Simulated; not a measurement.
A set of 12 reactions (hydrogenolysis), with CCSD(T)/CBS values in kJ/mol:

```
                                            reaction      ΔE
    `B[C](=C)[AlH][F]` + H₂ → `C=[CH][AlH][F]` + BH₃     5.1
   `[SiH3][O][Mg][Cl]` + H₂ → `[MgH][O][SiH3]` + HCl   179.0
  `C[BH][Al]([OH])[F]` + H₂ → `C[BH][AlH][OH]` + H–F   178.1
                 `B[SiH2]CS` + H₂ → `[SiH3]CS` + BH₃   -39.6
`C[Si](O)([SiH3])Cl` + H₂ → `O[SiH]([SiH3])Cl` + CH₄   -14.7
           `OCB(F)O[SiH3]` + H₂ → `OCBF` + `O[SiH3]`   133.9
            `C[SiH](C)CCl` + H₂ → `C[SiH2]C` + `CCl`   -19.4
     `[CH3][SbH][CH2]O` + H₂ → `[CH3][SbH2]` + CH₃OH   -46.6
   `CN([SiH3])[SiH](O)O` + H₂ → SiH₄ + `CN[SiH](O)O`    29.2
  `[NH2][Al]([Br])[Br]` + H₂ → `[Br][AlH][Br]` + NH₃    75.8
               `OCC1OCCCO1` + H₂ → `CC1OCCCO1` + H₂O  -100.8
               `CC(C)C(N)=O` + H₂ → `CC(C)C=O` + NH₃     7.8
```

Gas-phase electronic energies from the program, PBE0-D4/def2-TZVP geometries. CCSD(T)/CBS adds triple-zeta CCSD(T) − MP2 to the extrapolated MP2 energy (def2 sets, frozen cores). This one scheme is used for every species. Functionals use def2-TZVPP. B3LYP here is the variant with VWN-RPA as its local correlation; programs differ in this. def2 core potentials past Kr. For Br, Mg, Sb outer-core shells are correlated without core-valence functions, which leaves a few kJ/mol of doubt a bond. Scalar relativity is left out up to krypton. Each species was taken in one conformer, which may not be the lowest.

(1) Give the mean, mean absolute and largest difference (level minus CCSD(T)/CBS, kJ/mol) for: PBE-D4, r2SCAN-D4, PBE0-D4, B3LYP-D4, B2PLYP, PBE, r2SCAN, PBE0, HF/def2-TZVPP, CCSD/def2-TZVPP, CCSD(T)/def2-TZVPP, HF/def2-QZVPP, MP2/def2-QZVPP, CCSD/CBS(def2). (An estimate is asked.)

The largest T1 diagnostic in the set is 0.013, for `CC(C)C(N)=O` (customary mark 0.02).

CCSD(T)/CBS is a level of theory with its own doubt, and the functionals carry their triple-zeta basis error, so these figures describe this set and don't rank the functionals.

Results:

(1) Computed: 
```json
{"level": "PBE-D4", "mean": "1.6", "mean absolute": "6.9", "largest": "14.8"}
{"level": "r2SCAN-D4", "mean": "4.4", "mean absolute": "4.8", "largest": "16.5"}
{"level": "PBE0-D4", "mean": "-1.4", "mean absolute": "5.4", "largest": "11.4"}
{"level": "B3LYP-D4", "mean": "0.1", "mean absolute": "3.6", "largest": "9.0"}
{"level": "B2PLYP", "mean": "-4.1", "mean absolute": "5.7", "largest": "-10.7"}
{"level": "PBE", "mean": "-3.8", "mean absolute": "8.7", "largest": "-15.0"}
{"level": "r2SCAN", "mean": "2.9", "mean absolute": "4.5", "largest": "14.8"}
{"level": "PBE0", "mean": "-6.3", "mean absolute": "8.2", "largest": "-15.2"}
{"level": "HF/def2-TZVPP", "mean": "-18.7", "mean absolute": "18.8", "largest": "-41.8"}
{"level": "CCSD/def2-TZVPP", "mean": "-6.0", "mean absolute": "6.1", "largest": "-13.4"}
{"level": "CCSD(T)/def2-TZVPP", "mean": "-2.0", "mean absolute": "2.7", "largest": "-9.1"}
{"level": "HF/def2-QZVPP", "mean": "-18.4", "mean absolute": "18.5", "largest": "-41.7"}
{"level": "MP2/def2-QZVPP", "mean": "4.7", "mean absolute": "5.4", "largest": "8.0"}
{"level": "CCSD/CBS(def2)", "mean": "-4.0", "mean absolute": "4.0", "largest": "-7.4"}
```

Wall times of runs on species here (2 to 18 atoms): PBE-D4/def2-TZVPP single point (35 runs), 0.1 to 11 s each on 2 to 4 threads, plus one NVIDIA H100 GPU for 4 of the runs; r2SCAN-D4/def2-TZVPP single point (35 runs), 0.2 to 15 s each on 2 to 4 threads, plus one NVIDIA H100 GPU for 4 of the runs; B3LYP-D4/def2-TZVPP single point (35 runs), 0.1 to 18 s each on 2 to 4 threads, plus one NVIDIA H100 GPU for 4 of the runs; CCSD(T)/def2-TZVPP single point (35 runs), 0.1 s to 10 min each on 2 to 4 threads, plus one NVIDIA H100 GPU for 5 of the runs; MP2/def2-QZVPP single point (24 runs), 4.1 to 46 s each on 2 to 4 threads, plus one NVIDIA H100 GPU for 4 of the runs; PBE0-D4/def2-TZVP vibrational analysis (27 runs), 0.15 s to 3.8 min each on 2 to 4 threads, plus one NVIDIA H100 GPU for one of the runs. They ran on various AMD EPYC, Arm Neoverse and Intel Xeon processors (where recorded). Some hosts and some GPUs were shared, so the times are rough. The program was a development build.
